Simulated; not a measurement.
Results of a calculation; reference values are marked as such.
Cm II, configuration [Rn] 5f7 7s2. Level of theory: Dirac Kohn-Sham, Wu-Cohen GGA, spin-unpolarised, spherical densities, finite nucleus; open shells are shared between the two j in proportion to 2j + 1; Fermi nuclear charge, rms radius 5.8153 fm (a radial shooting solver on a logarithmic mesh with Libxc functionals).

Spin-orbit splittings of the eigenvalues, e(l+1/2) - e(l-1/2), with zeta = 2 splitting/(2l+1) and mean radii in bohr:

| shell | occ. | splitting (eV) | zeta (eV) | <r> j=l-1/2 | <r> j=l+1/2 |
|---|---|---|---|---|---|
| 2p | 6 | 4739 | 3160 | 0.04254 | 0.05333 |
| 3p | 6 | 1104 | 736.1 | 0.1292 | 0.1486 |
| 3d | 10 | 218.5 | 87.40 | 0.1278 | 0.1334 |
| 4p | 6 | 294.1 | 196.0 | 0.2962 | 0.3337 |
| 4d | 10 | 53.29 | 21.31 | 0.3287 | 0.3397 |
| 4f | 14 | 14.39 | 4.111 | 0.3250 | 0.3303 |
| 5p | 6 | 73.34 | 48.89 | 0.6350 | 0.7147 |
| 5d | 10 | 10.96 | 4.382 | 0.7895 | 0.8172 |
| 5f | 7 | ? | ? | 1.204 | 1.241 |
| 6p | 6 | 11.99 | 7.994 | 1.497 | 1.744 |
| 6d | 0 | 0.7521 | 0.3008 | 2.650 | 2.797 |
| 7p | 0 | 1.248 | 0.8323 | 4.206 | 4.830 |

Estimate the 5f splitting.

Answer. 1.406 eV (zeta = 0.4016 eV).

The calculation behind this took 0.32 s (wall time) on one thread of Arm Neoverse N1. The host was shared with other jobs.
